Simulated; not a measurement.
Results at the PBE0-D4/def2-TZVP geometry: HOMO energy (PBE0/def2-TZVPP) -7.13 eV; HOMO energy (ωB97M-V/def2-TZVPP) -9.14 eV; HOMO energy (B3LYP/def2-TZVPP) -6.96 eV.

**Question.** Which molecule gave them?
A. `F[SiH2]OC[SiH3]`
B. `C[SiH](F)[InH2]`
C. `CSC(C)F`
D. `OC(F)Cl`

**Answer.** B. The others give `OC(F)Cl`: -9.08, -11.43, -8.80; `F[SiH2]OC[SiH3]`: -8.51, -10.82, -8.29; `CSC(C)F`: -6.76, -9.00, -6.53.

B3LYP here is the variant with VWN-RPA as its local correlation; programs differ in this.

Wall times of runs on species here: PBE0-D4/def2-TZVP vibrational analysis (2 runs), 47 s to 2 min each. They ran on 2 to 4 threads of Arm Neoverse V2. Shared hosts; development build.
